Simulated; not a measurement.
## Energy profile

The step: CH₃BF₂ ([CH3][B]([F])[F]) + HBr → BBrF₂ ([F][B]([F])[Br]) + CH₄; bonds formed: B1–Br6, C2–H5; bonds broken: B1–C2, H5–Br6 (atoms numbered as in the saddle structure below).

B1  (-0.809, 0.201, -0.220)
C2  (0.904, 0.020, -0.180)
F3  (-1.355, -0.523, -1.189)
F4  (-1.176, 1.463, -0.036)
H5  (0.020, -0.451, 0.782)
Br6  (-1.335, -0.903, 1.768)
H7  (1.322, -0.968, -0.367)
H8  (1.477, 0.577, 0.561)
H9  (0.951, 0.584, -1.120)
(Å)

Electronic energies by CCSD(T) at an estimated basis limit (MP2 extrapolated from triple and quadruple zeta, plus CCSD(T) − MP2 in triple zeta), on PBE0-D4/def2-TZVP structures; CH4BBrF2, closed shell; no counterpoise correction. Computed with an electronic-structure code (basis: def2-TZVPP and def2-QZVPP); correlated methods freeze the cores. Filled d shells of the heavier atoms are correlated. The def2 sets are not built for correlating such inner shells, so the correlated values are less sure here. Extrapolation: Hartree–Fock as exp(−7.88 √X), correlation as X^−2.97.

**Question.** Give the profile in kcal/mol, counted from the separated reactants. (To be estimated.)

**Answer.** By the calculation:
```csv
point,kcal/mol
"separated: CH3BF2 (linked as [CH3][B]([F])[F]; B1, C2, F3, F4, H7, H8, H9; singlet) + HBr (H5, Br6; singlet)",0.00
start structure,-2.45
saddle,33.26
end structure,-14.30
"separated: BBrF2 (linked as [F][B]([F])[Br]; B1, F3, F4, Br6; singlet) + CH4 (C2, H5, H7, H8, H9; singlet)",-13.01
```

T1 diagnostic: at most 0.013. The end structure is not quite a true minimum (one mode of 61i cm⁻¹).

For scale, one of the runs: CCSD(T)/def2-TZVPP, 228 basis functions, launched by `dft run in.yaml --threads 8 --pin off --events-out ev --progress --plain --max-ram 19148MiB`. Time: 120 s of wall clock on 8 CPU threads of an AMD EPYC 7R43; the host was shared. Peak host memory: 4.3 GiB.
